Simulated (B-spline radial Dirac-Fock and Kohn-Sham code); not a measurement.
# Energy-loss ionisation edge P3 (6p3/2) of Lr

System: the free lawrencium atom, configuration [Rn] 5f14 7s2 7p1. Method: the first Born approximation with generalised oscillator strengths from a Dirac-Hartree-Slater potential (longitudinal and transverse terms; continuum final states only, so no white lines or fine structure). Computed with a radial atomic solver. The edge is taken at 32.44 eV (orbital energy of the model).

The run's input, task.json:

```json
{"items": [{
  "Z": 103,
  "q": 0,
  "cfg": [[1, 0, 2], [2, 0, 2], [2, 1, 6], [3, 0, 2], [3, 1, 6], [3, 2, 10], [4, 0, 2], [4, 1, 6], [4, 2, 10], [4, 3, 14], [5, 0, 2], [5, 1, 6], [5, 2, 10], [5, 3, 14], [6, 0, 2], [6, 1, 6], [7, 0, 2], [7, 1, 1]],
  "A": 266,
  "rrms": 5.9465,
  "do": "eels",
  "beams": [[60, 5], [60, 10], [60, 20], [60, 50], [80, 5], [80, 100], [100, 10], [100, 20], [100, 50], [120, 100], [200, 5], [200, 100], [300, 5], [300, 50]]
}]}
```

Command: `python xray2_run.py task.json out`

Edge shape dσ/dE in barn per eV:

```csv
E − edge (eV),"60 kV, 5 mrad","60 kV, 10 mrad","200 kV, 5 mrad"
1,22600,28200,13200
3,17800,22500,10500
6,12500,16300,7620
10,8070,10900,5080
15,4800,6780,3140
20,2980,4350,2010
30,1290,2000,920
40,649,1040,479
50,365,593,275
65,178,290,136
80,98.8,161,76.5
100,52.4,84.9,41.2
125,28.1,45.6,22.7
150,16.9,27.8,14.1
200,7.56,12.9,6.78
250,4.03,7.19,3.91
300,2.37,4.46,2.49
```

For the first setting the maximum lies 1 eV above the edge. The intensity 300 eV above the edge is 0.011 % of the maximum.
